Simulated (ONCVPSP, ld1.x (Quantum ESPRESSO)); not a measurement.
## Pseudopotentials across the periodic table

Generated with ld1.x 7.5 (TM, RRKJ, ultrasoft, PAW), atompaw 4.2 or ONCVPSP 4.0.1. The cutoff is in Ry: for ld1.x and atompaw files where the sum of valence levels is converged to 10 mRy in a Bessel basis, for ONCV files where the hardest occupied wave has 1 mHa per electron of residual kinetic energy. The error is the largest all-electron minus pseudo excitation energy over each file’s own test configurations (ionisations up to +4, promotions, holes and added fractions of an electron), all of which were solved. The labels leave out finer settings (local radius, basis sizes, second energies), which also bear on the numbers. Spin-polarised tests are not counted. The rows are a selection from randomly drawn settings: files with unsolved tests, undetermined cutoffs or missed reference levels are left out.

A true bound ghost makes a file unfit for plane-wave use even where its test errors are small: the radial tests pick states by their node count and pass the ghost by.

| element | potential | cutoff (Ry) | largest error (meV) | bound ghosts |
| --- | --- | --- | --- | --- |
| S | ONCV, PBE, scalar-relativistic, rc 1.40/1.75/1.95 (spd), local smoothed, core correction yes, reference 3s1 3p5, qcut 4.2/4.1/5.3, projectors 2/3/2 | 74 | +13 | none |
| Cr | ONCV, Wu-Cohen, scalar-relativistic, rc 1.00/1.00/1.70 (spd), local smoothed, core correction yes, reference 3s2 3p6 3d5, qcut 5.5/8/7.8, projectors 2/1/2 | 239 | +269 | none |
| Ga | ONCV, LDA (Perdew-Wang 92), scalar-relativistic, rc 1.85/1.65/1.55 (spd), local smoothed, core correction yes, reference 4s2, qcut 2.9/6/6.6, projectors 2/1/2 | 56 | +43 | d |
| Ag | ONCV, PBE, scalar-relativistic, rc 1.40/0.95/1.30 (spd), local smoothed, core correction yes, reference 4s2 4p6 4d10 5s1, qcut 8.8/9.1/8.3, projectors 2/1/1 | 90 | -36 | none |
| In | ONCV, LDA (Perdew-Wang 92), scalar-relativistic, rc 1.20/1.45/1.35 (spd), local smoothed, core correction yes, reference 4s2 4p6 4d10 5s2, qcut 8.2/7.8/11.1, projectors 2/2/2 | 82 | -11 | none |
| W | ONCV, LDA (Perdew-Zunger), scalar-relativistic, rc 1.60/1.15/2.60 (spd), local smoothed, core correction yes, reference 5s2 5p6 5d4 6s2, qcut 7/5.9/6.1, projectors 3/2/2 | 379 | -50 | none |
| Po | ONCV, LDA (Perdew-Wang 92), fully relativistic, rc 1.95/2.45/1.70 (spd), local smoothed, core correction yes, reference 5d10 6s2 6p4, qcut 2.7/3.5/9.1, projectors 1/2/2 | 107 | -70 | none |

**Question.** Fill in the row for Te: TM, PW91, non-relativistic, rc 1.45/1.80/1.50 (spd), local smoothed, core correction no, reference 5s1 5p5.

**Answer.** cutoff 40 Ry, largest error +58 meV, bound ghosts: s, d, p.

Cost: 8 timed runs behind this took 2.4 to 6.8 s of wall time each (median 4.5 s), on one thread (processor not recorded).
